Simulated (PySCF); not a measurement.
Al2(mu-OMe)2(F)4 (C₂H₆Al₂F₄O₂), SMILES C[O][Al]([F])[F].C[O][Al]([F])[F] (of the two monomers; the molecule is their bridged dimer), neutral, multiplicity 1.

Coordinates come from a B3LYP-D3(BJ)/def2-SVP optimisation. The isomer is the one that the SMILES or the coordinates give; other isomers of the formula were not compared. Other conformers were not sampled.

These are B3LYP-D3(BJ)/def2-SVP (PySCF) values and carry that method's errors.

Frequencies are harmonic and unscaled.

Computed normal modes with their intensities:
```tsv
mode	ν (cm⁻¹)	IR (km/mol)	moving atoms (share of kinetic energy)
1	54	10.8	C 55 %, H 26 %, F 13 %
2	55	0.0	F 52 %, C 30 %, H 16 %
3	62	2.6	F 76 %, O 17 %
4	79	0.0	H 95 %
5	80	0.4	H 98 %
6	93	0.2	F 98 %
7	126	0.0	C 38 %, F 37 %, H 24 %
8	159	10.9	C 53 %, H 29 %, F 14 %
9	178	0.0	F 91 %
10	193	0.0	F 65 %, Al 31 %
11	198	62.1	F 57 %, O 17 %, C 12 %, Al 10 %
12	249	62.1	F 68 %, Al 19 %, O 10 %
13	261	0.0	O 73 %, F 15 %
14	342	0.0	Al 71 %, F 12 %, O 8 %
15	358	47.3	O 57 %, F 27 %, Al 11 %
16	368	0.0	Al 31 %, F 28 %, C 19 %, O 18 %
17	498	0.0	C 28 %, F 27 %, O 21 %, Al 17 %
18	561	0.0	O 77 %, Al 14 %
19	584	237.1	Al 61 %, C 18 %, O 13 %
20	628	72.9	O 56 %, F 34 %
21	818	392.5	F 46 %, Al 44 %, O 9 %
22	838	0.0	F 51 %, Al 47 %
23	936	0.0	Al 52 %, F 48 %
24	948	247.3	Al 54 %, F 46 %
25	1088	627.7	O 54 %, C 42 %
26	1147	0.0	O 59 %, C 35 %
27	1178	5.8	H 77 %, C 18 %
28	1179	0.0	H 74 %, C 18 %
29	1208	0.0	H 74 %, C 19 %
30	1210	13.0	H 73 %, C 19 %
31	1469	2.8	H 90 %, C 8 %
32	1471	0.0	H 91 %
33	1475	0.0	H 97 %
34	1476	17.3	H 97 %
35	1481	11.7	H 95 %
36	1483	0.0	H 94 %
37	3043	65.3	H 98 %
38	3044	0.0	H 98 %
39	3146	0.0	H 90 %, C 10 %
40	3147	20.6	H 90 %, C 10 %
41	3147	0.0	H 90 %, C 10 %
42	3147	13.5	H 90 %, C 10 %
```
